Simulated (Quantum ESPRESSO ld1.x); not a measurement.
Results of a calculation; reference values are marked as such.
Species: Al11+. Configuration: 2p2 (not the ground configuration).

Level of theory: scalar-relativistic Kohn-Sham, LDA (Slater exchange, Perdew-Wang correlation), spin-polarised, spherical densities, point nucleus; open shells are filled with parallel spins first (ld1.x of Quantum ESPRESSO 7.5).

Energy parts (hartree):
part                    energy
total                 -40.2365
kinetic                40.2550
electron-nucleus      -82.5302
Hartree                 4.5978
exchange-correlation   -2.5591

Orbitals (lengths in bohr, moments of r in powers of bohr; <r^-3> diverges for s and p1/2):
| orbital | occ. | eigenvalue (hartree) | <r^-3> |
|---|---|---|---|
| 2p up | 2 | -18.2368 | 86.70 |
| 2p down | 0 | -16.8965 | 80.48 |

The highest occupied level is 2p up at -496.25 eV. Summed over all electrons, <r^2> = 0.3764 bohr^2, which gives a Langevin (diamagnetic) susceptibility term of -0.298 x 10^-6 cm^3/mol.

Time and hardware: the run behind this took 0.61 s (wall time) on one thread (processor not recorded).
